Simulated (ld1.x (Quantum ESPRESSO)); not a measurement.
**Tm: RRKJ pseudisation with BP86, non-relativistic reference atom.**

ld1.x (Quantum ESPRESSO) 7.5 input, shortened:

```
&input
   title='Tm', zed=69., rel=0, dft='BP', iswitch=3,
   config='[Xe] 4f13 5d0.5 6s1.5 6p0'
 /
 &inputp
   pseudotype=2, tm=.false., rho0=0.01, lloc=1,
   nlcc=.true., new_core_ps=.true., rcore=0.30
 /
4
5S  1  0   2.00   0.00  2.10  2.10  0.0
4D  3  2  10.00   0.00  0.30  0.30  0.0
4F  4  3  13.00   0.00  1.00  1.00  0.0
5P  2  1   6.00   0.00  2.00  2.00  0.0
 &test
   configts(1)='4d10 4f13 5s2 5p6 5d0.5 6s1.5 6p0'
 /
```

Occupied shells without a wave of their own: 5d, 6s. They enter only through the test configuration that unscreens the potential, and ld1.x also counts them in the model core charge.

Question: Is a potential produced?

Answer: No. ld1.x (Quantum ESPRESSO) 7.5 stopped with "compute_chi: n is too large": the Bessel-function wave could not be built (negative determinant in compute_phi), and the routine for χ then failed on it.

Cost: the run behind this lasted 0.14 s of wall time on one thread (processor not recorded).
